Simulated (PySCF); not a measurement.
Two species compared at the same levels of theory.

First species: lactonitrile, C3H5NO.
InChI=1S/C3H5NO/c1-3(5)2-4/h3,5H,1H3/t3-/m0/s1

Second species: H8NPSi2.
Structure used (PBE0-D3(BJ)/def2-SVP), in Å, numbered top down from 1:
```xyz
12
H8NPSi2 angstrom
Si    -2.2181    0.2986    0.3013
N     -0.6004   -0.1256    0.7893
Si     0.7030   -0.7581   -0.1730
P      2.5729    0.4569    0.2202
H     -2.2111    0.4779   -1.1800
H     -3.2381   -0.7421    0.6479
H     -2.6341    1.5708    0.9681
H     -0.4035   -0.0346    1.7836
H      1.0656   -2.1696    0.1763
H      0.2392   -0.7217   -1.5919
H      3.3453   -0.2583   -0.7466
H      2.2168    1.5053   -0.6817
```

Levels: CAM-B3LYP/def2-SVPD for dipole moment, HOMO energy, LUMO energy, HOMO–LUMO gap, static isotropic polarisability and electronic spatial extent ⟨r²⟩ about the centre of nuclear charge; TDDFT CAM-B3LYP/def2-SVPD for lowest singlet excitation; TDA CAM-B3LYP/def2-SVPD for lowest triplet excitation (Tamm–Dancoff); ΔSCF CAM-B3LYP/def2-SVPD for vertical ionisation energy; PBE0-D3(BJ)/def2-SVP for rotational constant A and rotational constant C. Geometries: PBE0-D3(BJ)/def2-SVP. Each species is one conformer at its optimised geometry, gas phase, non-relativistic unless stated; the electronic structure was computed with PySCF and density fitting.

Dipoles, sizes and rotational constants follow the conformer. The torsions of the flexible species, by atom-mapped SMILES:
- `[CH3:1][C@H:2]([OH:3])[C:4]#[N:5]`: H–O3–C2–C1 -61°
- `[SiH3:1][NH:2][SiH2:3][PH2:4]`: Si1–N2–Si3–P4 131°, H–P4–Si3–N2 -177°, H–P4–Si3–N2 -82°

Values for the first species:

| Item | Value |
| --- | --- |
| Dipole moment | 3.47 D |
| HOMO energy | -10.59 eV |
| LUMO energy | 0.65 eV |
| HOMO–LUMO gap | 11.24 eV |
| Lowest singlet excitation | 7.40 eV |
| Lowest triplet excitation (Tamm–Dancoff) | 6.20 eV |
| Static isotropic polarisability | 45.3 au |
| Vertical ionisation energy | 11.67 eV |
| Electronic spatial extent ⟨r²⟩ about the centre of nuclear charge | 425 bohr² |
| Rotational constant A | 8.672 GHz |
| Rotational constant C | 2.998 GHz |

Problem. Estimate the same properties for the second species, and the change in each.

Solution. 
| property | first | second | second less first |
| --- | --- | --- | --- |
| dipole moment | 3.47 D | 0.26 D | -3.21 D |
| HOMO energy | -10.59 eV | -8.50 eV | +2.09 eV |
| LUMO energy | 0.65 eV | 0.66 eV | +0.01 eV |
| HOMO–LUMO gap | 11.24 eV | 9.16 eV | -2.08 eV |
| lowest singlet excitation | 7.40 eV | 6.06 eV | -1.34 eV |
| lowest triplet excitation (Tamm–Dancoff) | 6.20 eV | 5.50 eV | -0.70 eV |
| static isotropic polarisability | 45.3 au | 91.1 au | +45.8 au |
| vertical ionisation energy | 11.67 eV | 9.22 eV | -2.45 eV |
| electronic spatial extent ⟨r²⟩ about the centre of nuclear charge | 425 bohr² | 1019 bohr² | +594 bohr² |
| rotational constant A | 8.672 GHz | 9.375 GHz | +0.703 GHz |
| rotational constant C | 2.998 GHz | 1.160 GHz | -1.838 GHz |

On the first: The vertical singlet–triplet gap S1 − T1 is 1.20 eV (TDDFT singlet less Tamm–Dancoff triplet; S1: HOMO→LUMO, weight 0.21, beside HOMO−1→LUMO+1, weight 0.19; T1: HOMO−2→LUMO+1, weight 0.14, beside HOMO−2→LUMO+2, weight 0.12). The dipole equals about 11.6 × 10⁻³⁰ C·m (1 D = 3.33564 × 10⁻³⁰ C·m).

On the second: The ΔSCF ionisation energy exceeds −ε(HOMO) by 0.72 eV with CAM-B3LYP. The polarisability is 13.51 Å³ as a volume (1 au = 0.148185 Å³), or 1.57 au for each of the 58 electrons.

Wall times with 10 to 12 atoms in the input: PBE0-D3(BJ)/def2-SVP geometry optimisation (2 runs), 21 to 57 s each; TDDFT CAM-B3LYP/def2-SVPD (2 runs), 63 to 89 s each. They ran on one thread of Arm Neoverse V1 (where recorded). Each time covers all that its run computed. Some hosts were shared with other jobs.
